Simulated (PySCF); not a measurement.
## Finite-field polarisability of Pb²⁺ (lead, charge +2)

[Xe] 4f14 5d10 6s2, closed-shell 1S. All numbers are calculated (PySCF 2.14, scalar relativity by spin-free X2C-1e, in aug-cc-pVTZ-DK3). Frozen: [Xe] 4f14 5d10. Energy changes in a uniform field (μhartree):

```csv
axis,F (au),HF,MP2,CCSD,CCSD(T)
x,0.0036,-100.936,-99.130,-98.002,-98.002
x,0.0072,-403.777,-396.554,-392.045,-392.045
```

Derive α along x at CCSD(T) from the two fields.

With ΔE = −αF²/2 − γF⁴/24, α = −(16 ΔE(F) − ΔE(2F))/(6F²) = 15.12 bohr³.

And the mean polarisability at each level?

HF 15.58, MP2 15.30, CCSD 15.12, CCSD(T) 15.12 bohr³.
